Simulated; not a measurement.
Reaction (ligand exchange at a Ge–N bond): `[SiH3][N]([SiH3])[GeH3]` + `OC(F)(F)F` → `FC(F)(F)[O][GeH3]` + `[SiH3]N[SiH3]`

Isolated molecules relaxed with PBE0-D4/def2-TZVP; ΔE leaves out vibrations. CCSD(T)/CBS adds triple-zeta CCSD(T) − MP2 to the extrapolated MP2 energy (def2 sets, frozen cores). This one scheme is used for every species. Functionals use def2-TZVPP. B3LYP here is the variant with VWN-RPA as its local correlation; programs differ in this. For Ge outer-core shells are correlated without core-valence functions, which leaves a few kJ/mol of doubt a bond. Scalar relativity is left out up to krypton. Each species was taken in one conformer, which may not be the lowest.

| level | ΔE (kcal/mol) | difference from CCSD(T)/CBS |
| --- | --- | --- |
| BLYP-D4 | -6.3 | -2.2 |
| PBE0-D4 | -4.2 | -0.1 |
| B3LYP-D4 | -6.0 | -1.9 |
| r2SCAN0-D4 | -5.0 | -0.9 |
| PBE0 | -5.3 | -1.2 |
| r2SCANh | -5.7 | -1.6 |
| CAM-B3LYP | -8.0 | -3.9 |
| LC-ωPBE | -6.1 | -2.0 |
| RPA@PBE/def2-TZVPP | -4.4 | -0.3 |
| CCSD(T)/def2-SVP | -4.0 | 0.1 |
| CCSD(T)/CBS | -4.1 | 0 |

Largest T1 diagnostic among the species: 0.012.

The D4 term adds +2.1 kcal/mol with B3LYP and +1.2 kcal/mol with PBE0; it sums over pairs of atoms, weighted by their polarisabilities, and B3LYP, whose exchange is more repulsive, gets the larger term. In def2-TZVPP, CCSD(T) changes the Hartree–Fock value by +4.1 kcal/mol (the triples alone add +0.6 kcal/mol) and MP2 changes it by +4.7 kcal/mol. From BLYP to BHLYP (50 % exact exchange), in def2-TZVPP and without D4, ΔE moves by +0.9 kcal/mol.

CCSD(T)/CBS has its own doubt, a few kJ/mol and more with outer-core shells, so smaller differences from it don't rank the levels.

Wall times of runs on species here (6 to 13 atoms): BLYP-D4/def2-TZVPP single point (4 runs), 2.3 s to 2.4 min each; PBE0-D4/def2-TZVPP single point (4 runs), 1.6 to 5 s each; B3LYP-D4/def2-TZVPP single point (4 runs), 2.4 to 8 s each; CCSD(T)/def2-SVP single point (4 runs), 2.5 to 16 s each; PBE0-D4/def2-TZVP relaxation (4 runs), 16 s to 2.6 min each; PBE0-D4/def2-TZVP vibrational analysis (4 runs), 60 s to 4 min each. They ran on 2 to 4 threads of Arm Neoverse V1 (where recorded). Some hosts were shared, and the program was a development build.
